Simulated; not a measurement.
`B[SiH2]C=N` + H₂O → `N=C[SiH2]O` + BH₃  (formal hydrolysis of the Si–B bond)

Gas-phase electronic energies from the program, PBE0-D4/def2-TZVP geometries. CBS: MP2 limit from def2 TZ/QZ plus the TZ coupled-cluster correction, frozen cores. This one scheme is used for every species. DFT in def2-TZVPP. Each species was taken in one conformer, which may not be the lowest.

CCSD(T)/CBS gives -113.6 kJ/mol.

(1) Another level gave -91.9 kJ/mol. Which?
A. r2SCAN0-D4/def2-TZVPP
B. PBE0-D4/def2-TZVPP
C. ωB97M-V/def2-TZVPP
D. PBE-D4/def2-TZVPP

(2) What do rigid-rotor, harmonic-oscillator terms from PBE0-D4/def2-TZVP frequencies (298.15 K, 1 bar) make of the CCSD(T)/CBS value? (Best estimate.)

Largest T1 diagnostic among the species: 0.014.

Answers

(1) D. PBE-D4 -91.9, PBE0-D4 -101.4, r2SCAN0-D4 -114.8, ωB97M-V -120.4 kJ/mol.

(2) Computed: ΔZPE = -0.4 kJ/mol, ΔH = -116.8 kJ/mol, ΔS = -25 J/(mol·K), ΔG = -109.5 kJ/mol.

From BLYP to BHLYP (50 % exact exchange), in def2-TZVPP and without D4, ΔE moves by −18.8 kJ/mol. In def2-TZVPP, CCSD(T) changes the Hartree–Fock value by +22.1 kJ/mol (the triples alone add +2.4 kJ/mol) and MP2 changes it by +12.9 kJ/mol.

CCSD(T)/CBS has its own doubt, a few kJ/mol and more with outer-core shells, so smaller differences from it don't rank the levels.

Wall-clock times of runs on species here (3 to 10 atoms): PBE0-D4/def2-TZVPP single point (4 runs), 0.2 to 2.8 s each; r2SCAN0-D4/def2-TZVPP single point (4 runs), 0.4 to 4.8 s each; PBE0-D4/def2-TZVP relaxation (4 runs), 0.8 to 77 s each; PBE0-D4/def2-TZVP vibrational analysis (4 runs), 0.8 s to 2 min each. They ran on 2 threads of Arm Neoverse V2 (where recorded). Some hosts were shared, and the program was a development build.
